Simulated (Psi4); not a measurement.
Input for Psi4:
```
memory 2 GB

molecule {
0 1
F    -2.94103472   -0.09637382    0.90442797
C    -2.19314411   -0.00910624   -0.20343429
C    -0.89474762    0.00307524   -0.17797747
C     0.40240022    0.01341349   -0.12692653
Cl    1.35037674   -1.42498642   -0.22089875
Cl    1.31915227    1.47055915   -0.01389218
H    -2.79973158    0.04833319   -1.09837613
}

set {
  basis def2-svp
  freeze_core true
}

energy('mp4')
print_variables()
```

Estimate the total energy that MP4/def2-SVP (Psi4 1.11) returns for this input.

-1132.963025 Ha

What nuclear repulsion energy does MP4/def2-SVP give?

309.3334 Eh

What MP2 correlation energy does MP4/def2-SVP give?

-0.8325 Eh

What number of basis functions does MP4/def2-SVP give?

97
